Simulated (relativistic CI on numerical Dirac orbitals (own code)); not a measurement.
**Radial parameters of Np⁸⁷⁺**

Computed by Dirac-Coulomb-Breit CI, separate exchange-only KLI orbitals for each configuration, model QED (radiative potential, 1s self-energy scaled to tabulated hydrogen-like ionisation energies), unscaled Slater integrals (own radial code, finite nucleus).

Slater integrals F^k, G^k are unscaled and averaged over j, outside the closed core 1s2; ζ comes from projecting the Hamiltonian with its Breit term on Σ l·s of the shell.

- 2s2 2p2: F^2(2p,2p) = 1.842e+06, ζ(2p) = 2.2973e+07 cm⁻¹; <r>(2p) = 0.04984, <r^2>(2p) = 0.003068 (bohr units).
- 2s 2p3: F^2(2p,2p) = 1.8412e+06, G^1(2s,2p) = 2.0447e+06, ζ(2p) = 2.295e+07 cm⁻¹; <r>(2s) = 0.05402, <r^2>(2s) = 0.003518, <r>(2p) = 0.04987, <r^2>(2p) = 0.003071 (bohr units).
- 2p4: F^2(2p,2p) = 1.8396e+06, ζ(2p) = 2.2928e+07 cm⁻¹; <r>(2p) = 0.04991, <r^2>(2p) = 0.003077 (bohr units).

Averages of the first 10 configurations, taken without configuration mixing, which lowers the lowest level and can move excited configurations by several eV; other configurations of the list can lie among them:

| Configuration | Parity | States | Average energy above the lowest level (eV) |
| --- | --- | --- | --- |
| 2s2 2p2 | even | 15 | 5658.6 |
| 2s 2p3 | odd | 40 | 8961.5 |
| 2p4 | even | 15 | 12349.8 |
| 2s2 2p 3s | odd | 12 | 21097.1 |
| 2s2 2p 3p | even | 36 | 22080.2 |
| 2p3 3s | odd | 40 | 27706.5 |
| 2s2 2p 3d | odd | 60 | 22778.4 |
| 2p3 3p | even | 120 | 28670.3 |
| 2p3 3d | odd | 200 | 29369.8 |
| 2s 2p2 3s | even | 60 | 24358.8 |

The run behind this took 0.62 s of wall time on one thread (processor not recorded).
